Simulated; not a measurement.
A set of 12 reactions (atomization), with CCSD(T)/CBS values in kJ/mol:

| reaction | ΔE |
| --- | --- |
| `COC(O)(O)S` → 2 C• + 6 H• + 3 O• + S• | 4498.9 |
| `CC([SiH3])CF` → 3 C• + F• + 9 H• + Si• | 5115.9 |
| `CC1(S)CC=N1` → 4 C• + 7 H• + N• + S• | 5158.3 |
| `F[Si](F)(F)[Sn]([Cl])([Cl])[Si](F)(F)F` → 2 Cl• + 6 F• + 2 Si• + Sn• | 4567.3 |
| `[OH][Ga]1[O][SiH2][S]1` → Ga• + 3 H• + 2 O• + S• + Si• | 2843.1 |
| `[F][Ga@H-]1[F+][Ga@@H-]([F])[F+]1` → 4 F• + 2 Ga• + 2 H• | 2688.0 |
| `FC1(F)S[SiH2]S1` → C• + 2 F• + 2 H• + 2 S• + Si• | 2781.7 |
| `C#CCOC` → 4 C• + 6 H• + O• | 4528.8 |
| `CO[SiH]F`• → C• + F• + 4 H• + O• + Si• | 2964.8 |
| `FC[S][GaH2]` → C• + F• + Ga• + 4 H• + S• | 2477.9 |
| `OC1(Cl)C[SiH2]1` → 2 C• + Cl• + 5 H• + O• + Si• | 3526.1 |
| `[SiH3][O][Al]([Cl])[O][SiH3]` → Al• + Cl• + 6 H• + 2 O• + 2 Si• | 4292.2 |

Calculated with an electronic-structure code (gas phase, PBE0-D4/def2-TZVP geometries, no zero-point term in ΔE). CCSD(T)/CBS adds triple-zeta CCSD(T) − MP2 to the extrapolated MP2 energy (def2 sets, frozen cores). This one scheme is used for every species, atoms too. For atomizations the MP2-based limit and the directly extrapolated one differ by several kJ/mol either way, and by 10 to 25 for some Ge, Se and Sn compounds, so smaller differences from it don't rank the levels. DFT in def2-TZVPP. B3LYP here is the variant with VWN-RPA as its local correlation; programs differ in this. No spin–orbit coupling; open shells (•) take unrestricted orbitals. Spin–orbit coupling would lower the free atoms: a little for Al, C, Cl, F, O, S, Si; clearly for Ga; strongly for Sn. def2 core potentials past Kr. Bonds to Ga, Sn are less sure, by a few kJ/mol each and by 10 to 20 or more in all where they break to atoms, as the def2 sets lack core-valence functions. Scalar relativity is left out up to krypton. One conformer a species, not always the lowest.

Task: Give the mean, mean absolute and largest difference (level minus CCSD(T)/CBS, kJ/mol) for: PBE-D4, r2SCAN-D4, PBE0-D4, B3LYP-D4, ωB97X-V, PBE, HF/def2-TZVPP, MP2/def2-TZVPP, SCS-MP2/def2-TZVPP, CCSD/def2-TZVPP, CCSD(T)/def2-TZVPP, MP2/def2-QZVPP, SCS-MP2/def2-QZVPP, HF/CBS(def2). (An estimate is asked.)

Result: Computed: 
```csv
level,mean,mean absolute,largest
PBE-D4,62.3,78.1,180.2
r2SCAN-D4,5.5,14.4,34.0
PBE0-D4,-21.5,45.7,-111.8
B3LYP-D4,-37.3,39.5,-124.3
ωB97X-V,5.8,13.9,36.5
PBE,37.3,66.9,148.0
HF/def2-TZVPP,-1087.1,1087.1,-1522.3
MP2/def2-TZVPP,-8.0,33.4,77.2
SCS-MP2/def2-TZVPP,-52.9,53.8,-88.1
CCSD/def2-TZVPP,-174.5,174.5,-275.7
CCSD(T)/def2-TZVPP,-108.3,108.3,-182.7
MP2/def2-QZVPP,57.1,58.4,173.4
SCS-MP2/def2-QZVPP,19.1,19.7,39.7
HF/CBS(def2),-1077.6,1077.6,-1515.4
```

The largest T1 diagnostic in the set is 0.018, for Al• (customary mark 0.045).

CCSD(T)/CBS is a level of theory with its own doubt, and the functionals carry their triple-zeta basis error, so these figures describe this set and don't rank the functionals.

Wall times of runs on species here (8 to 14 atoms): PBE-D4/def2-TZVPP single point (12 runs), 1.6 to 4.1 s each on 4 threads, plus one NVIDIA H100 GPU for one of the runs; r2SCAN-D4/def2-TZVPP single point (12 runs), 2.9 to 8 s each on 4 threads, plus one NVIDIA H100 GPU for one of the runs; B3LYP-D4/def2-TZVPP single point (12 runs), 2.5 to 10 s each on 4 threads, plus one NVIDIA H100 GPU for one of the runs; MP2/def2-QZVPP single point (12 runs), 6.5 to 36 s each on 4 threads, plus one NVIDIA H100 GPU for one of the runs; PBE0-D4/def2-TZVP relaxation (12 runs), 14 s to 3.3 min each on 4 threads, plus one NVIDIA H100 GPU for one of the runs; PBE0-D4/def2-TZVP vibrational analysis (11 runs), 54 s to 5.1 min each on 4 threads, plus one NVIDIA H100 GPU for one of the runs. They ran on various AMD EPYC, Arm Neoverse and Intel Xeon processors. The hosts and some GPUs were shared, and the program was a development build.
